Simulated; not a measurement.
The gradient vanishes at this geometry of TiH2.

```xyz
3

Ti     0.0001     0.0000    -0.0002
H      1.8743     0.0277    -0.0375
H     -1.8744    -0.0277     0.0377
```
Charge 0, spin multiplicity 5.

**Question.** A frequency calculation with r2SCANh/def2-TZVP, unrestricted follows. What does it show?

**Answer.** Minimum. Vibrational wavenumbers (cm⁻¹): 453, 453, 998, 1178. At this level the state lies 52.6 kcal/mol above the end found at multiplicity 3. At this point <S²> = 6.01.
